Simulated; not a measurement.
RuCO tetrabenzoporphyrin (C₃₇H₂₀N₄ORu), 63 atoms. Hardware: 5 threads of AMD EPYC 7R13 on a shared host and a share (37 GiB) of an NVIDIA H100 80GB HBM3.

In the def2 sets Ru takes a core potential; there is no spin–orbit coupling. Correlated methods freeze 42 core orbitals; core or outer-core shells of Ru are correlated, in sets that lack core-valence functions. Single mean-field runs in def2-SVP are fitted with def2-universal-jkfit.

Q: How many basis functions does each of these runs have, and roughly what does it cost? B2PLYP/def2-SVP, charge 0 singlet, energy and forces, from earlier orbitals; PBE-D4/def2-SVP, charge 0 singlet, relaxation, 7 steps; RPA@PBE/def2-SVP, charge 0 singlet, energy, from earlier orbitals; PBE-D4/def2-SVP, charge 0 triplet, relaxation, 4 steps; CAM-B3LYP-D4/def2-SVP, charge 0 triplet, energy, from earlier orbitals; PBE-D4/def2-SVP, charge 1 doublet at the geometry of the charge 0 singlet, energy, from earlier orbitals; MP2/def2-SVP, charge 0 singlet, energy, from earlier orbitals; PBE0-D4/def2-SVP, charge 1 doublet at the geometry of the charge 0 singlet, energy; PBE0-D4/def2-SVP, charge -1 doublet at the geometry of the charge 0 singlet, energy; CAM-B3LYP-D4/def2-SVP, charge 0 singlet, energy, from earlier orbitals; MP2/def2-SVP, charge 0 triplet, energy, from earlier orbitals; PBE0-D4/def2-SVP, charge 0 singlet, energy, from earlier orbitals.

A: Other jobs shared the machine, so times can vary by a factor of up to 3. A dash marks memory too small to be measured apart from the calling script's.

```csv
run,functions,fitting or Cholesky vectors,wall time,peak host memory (GiB)
"PBE0-D4/def2-SVP, charge 0 singlet, energy, from earlier orbitals",719,3775,8 s,–
"CAM-B3LYP-D4/def2-SVP, charge 0 singlet, energy, from earlier orbitals",719,3775,17 s,1.2
"PBE-D4/def2-SVP, charge 1 doublet at the geometry of the charge 0 singlet, energy, from earlier orbitals",719,3775,23 s,1.5
"RPA@PBE/def2-SVP, charge 0 singlet, energy, from earlier orbitals",719,7480,28 s,5.9
"PBE0-D4/def2-SVP, charge 1 doublet at the geometry of the charge 0 singlet, energy",719,3775,31 s,1.4
"CAM-B3LYP-D4/def2-SVP, charge 0 triplet, energy, from earlier orbitals",719,3775,37 s,1.4
"MP2/def2-SVP, charge 0 singlet, energy, from earlier orbitals",719,7480,44 s,1.8
"B2PLYP/def2-SVP, charge 0 singlet, energy and forces, from earlier orbitals",719,3775,47 s,9.8
"PBE0-D4/def2-SVP, charge -1 doublet at the geometry of the charge 0 singlet, energy",719,3775,52 s,1.5
"MP2/def2-SVP, charge 0 triplet, energy, from earlier orbitals",719,7472,59 s,1.8
"PBE-D4/def2-SVP, charge 0 triplet, relaxation, 4 steps",719,3775,62 s,1.3
"PBE-D4/def2-SVP, charge 0 singlet, relaxation, 7 steps",719,3775,63 s,1.2
```
